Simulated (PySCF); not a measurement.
## Finite-field polarisability of He (helium, neutral)

1s2, closed-shell 1S. Calculation: PySCF 2.14, in x2c-TZVPPall with one added diffuse shell each of s, p type (4s3p1d, 18 functions); the spin-free X2C one-electron Hamiltonian (Gaussian nucleus). Frozen: nothing. Energy changes in a uniform field (μhartree):

| axis | F (au) | HF | MP2 | CCSD | CCSD(T) |
| --- | --- | --- | --- | --- | --- |
| x | 0.012 | -95.186 | -97.233 | -98.959 | -98.959 |
| x | 0.024 | -380.876 | -389.080 | -395.995 | -395.995 |

(1) Derive α along x at CCSD(T) from the two fields.

(2) And the mean polarisability at each level?

## Answers

(1) With ΔE = −αF²/2 − γF⁴/24, α = −(16 ΔE(F) − ΔE(2F))/(6F²) = 1.374 bohr³.

(2) HF 1.322, MP2 1.350, CCSD 1.374, CCSD(T) 1.374 bohr³. Reference: 1.384 bohr³ (recommended; Schwerdtfeger and Nagle, table of static dipole polarizabilities (2023 update)).
